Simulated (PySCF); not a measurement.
A side-by-side comparison of computed properties.

First species: C6H13O2P.
Cartesian coordinates in Å at the GFN2-xTB level; atoms count from 1:
```
atom  x, y, z in Å
C1    -2.121   -0.475    1.267
C2    -1.686    0.303    0.289
C3    -1.911    1.771    0.184
P4    -0.722   -0.427   -1.085
O5    -0.654    0.408   -2.292
O6    -1.445   -1.843   -1.390
C7     0.892   -0.962   -0.396
C8     1.667    0.262    0.069
C9     3.075   -0.093    0.530
H10   -1.922   -1.533    1.267
H11   -2.702   -0.087    2.090
H12   -2.628    2.119    0.924
H13   -0.969    2.302    0.318
H14   -2.269    2.008   -0.817
H15   -1.886   -1.762   -2.238
H16    0.731   -1.668    0.418
H17    1.420   -1.473   -1.205
H18    1.715    0.974   -0.759
H19    1.124    0.740    0.890
H20    3.638   -0.549   -0.280
H21    3.039   -0.794    1.361
H22    3.605    0.799    0.856
```

Second species: C6H9FSSi.
Atom-mapped SMILES: `[CH:1]#[C:2][C@@H:3]([CH3:4])[C@@H:5]1[S:6][CH2:7][Si@@H:8]1[F:9]` (hydrogens: H10 on C1; H11 on C3; H12, H13, H14 on C4; H15 on C5; H16, H17 on C7; H18 on Si8)

Levels: PBE0/pcSseg-1 for dipole moment, HOMO energy, LUMO energy and HOMO–LUMO gap; GFN2-xTB for rotational constant A and rotational constant C. Geometries: GFN2-xTB. Each structure is a single optimised conformer of the isolated species, non-relativistic unless stated. Electronic properties by PySCF.

Dipoles, sizes and rotational constants follow the conformer. The torsions of the flexible species, by atom-mapped SMILES:
- `[CH2:1]=[C:2]([CH3:3])[P@:4](=[O:5])([OH:6])[CH2:7][CH2:8][CH3:9]`: C1–C2–P4–O5 162°, C2–P4–C7–C8 -65°, P4–C7–C8–C9 -174°, H–O6–P4–C2 110°
- `[CH:1]#[C:2][C@@H:3]([CH3:4])[C@@H:5]1[S:6][CH2:7][Si@@H:8]1[F:9]`: C2–C3–C5–S6 173°

| property | column X | column Y |
| --- | --- | --- |
| dipole moment | 2.55 D | 1.10 D |
| HOMO energy | -7.71 eV | -6.68 eV |
| LUMO energy | -0.56 eV | -0.21 eV |
| HOMO–LUMO gap | 7.15 eV | 6.47 eV |
| rotational constant A | 1.678 GHz | 1.521 GHz |
| rotational constant C | 0.860 GHz | 0.686 GHz |

Question: Which column belongs to which species?

Answer: Column X is the first species and column Y the second. The first has 22 atoms and 80 electrons, the second 18 and 84.

Question: How does each property change from the first species to the second?

Answer: dipole moment -1.45 D; HOMO energy +1.03 eV; LUMO energy +0.35 eV; HOMO–LUMO gap -0.68 eV; rotational constant A -0.157 GHz; rotational constant C -0.174 GHz.

On the first: In atomic units the dipole is 1.00 e·bohr (1 au = 2.5417 D).

On the second: The dipole matches unit charges of opposite sign 0.23 Å apart (1 e·Å = 4.8032 D). A dipole of 1.10 D is allowed in C1, and pure rotational transitions are dipole-allowed.

Timing: of two timed runs behind this (PBE0/pcSseg-1 NMR shielding; inputs of 18 to 22 atoms), the shorter took 70 s of wall time and the longer 2.5 min, on one thread of Arm Neoverse N1 (where recorded). Some hosts were shared, so the times are rough.
